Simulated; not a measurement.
## Errors in the atomisation enthalpy at 298 K

6 molecules without hydrogen; the atomisation enthalpy at 298 K in kJ/mol, computed less measured. Shapes, held fixed at every level: PBE0-D4/def2-TZVP. Thermal terms are harmonic and unscaled (PBE0-D4/def2-TZVP); the spin-orbit lowering of the free atoms is taken from their spectra. Programs: an electronic-structure code. Measured values: Active Thermochemical Tables, CRC Handbook of Chemistry and Physics.

Levels: A = PBE-D4/def2-TZVPP; B = r2SCAN-D4/def2-TZVPP; C = r2SCAN0-D4/def2-TZVPP.

| molecule | from tabulated heats | A | B | C |
| --- | --- | --- | --- | --- |
| ICl (iodine monochloride) | 211 | +13 | -12 | -29 |
| CBr2Cl2 (dibromodichloromethane) | 1180 | +88 | +11 | -44 |
| CBrF3 (bromofluoroform) | 1719 | +117 | +27 | -57 |
| CClF3 (SMILES FC(F)(F)Cl) | 1787 | +116 | +26 | -56 |
| Si(SiF3)F3 (hexafluorodisilane) | 3760 | -11 | -50 | -167 |
| C4F8 (octafluorocyclobutane) | 5045 | +353 | +81 | -130 |

(1) Sum up the errors.

## Answers

(1) 
| level | kind | mean error | mean absolute error | worst case |
| --- | --- | --- | --- | --- |
| PBE-D4/def2-TZVPP | GGA | +112.7 | 116.3 | C4F8 |
| r2SCAN-D4/def2-TZVPP | meta-GGA | +13.8 | 34.5 | C4F8 |
| r2SCAN0-D4/def2-TZVPP | global hybrid | -80.5 | 80.5 | Si(SiF3)F3 |

On this set r2SCAN-D4/def2-TZVPP has the smallest mean absolute error and PBE-D4/def2-TZVPP the largest. Without C4F8 the largest would be that of r2SCAN0-D4/def2-TZVPP. PBE-D4/def2-TZVPP is too high in 5 of 6; r2SCAN0-D4/def2-TZVPP is too low in 6 of 6. The heats of Si(SiF3)F3 (hexafluorodisilane), C4F8 (octafluorocyclobutane) come from older tables and can be uncertain by 10 kJ/mol or more. The molecules' own spin-orbit lowering is left out, so errors for iodides read a little too negative. Heats of the atoms come from ATcT where it has them. For r2SCAN-D4/def2-TZVPP and r2SCAN0-D4/def2-TZVPP the error tends to grow with the atomisation enthalpy. For atoms past krypton def2 sets carry core potentials with scalar relativity. Relativity is left out for Br. The set is small.

Cost: 24 timed runs behind this (inputs of 2 to 12 atoms) took 1 to 86 s of wall time each (median 5.7 s), on 2 to 4 threads of AMD EPYC 7R13 or Arm Neoverse V2 (where recorded), plus one NVIDIA H100 GPU for 5 of the runs. Of these: PBE-D4/def2-TZVPP single point (6 runs), 1 to 22 s each on 2 to 4 threads, plus one NVIDIA H100 GPU for one of the runs; PBE0-D4/def2-TZVP vibrational analysis (6 runs), 7 to 86 s each on 2 to 4 threads, plus one NVIDIA H100 GPU for 2 of the runs. The times give a sense of scale, and aren't a controlled comparison. Some hosts and some GPUs were shared, so the times are rough. The program was a development build.
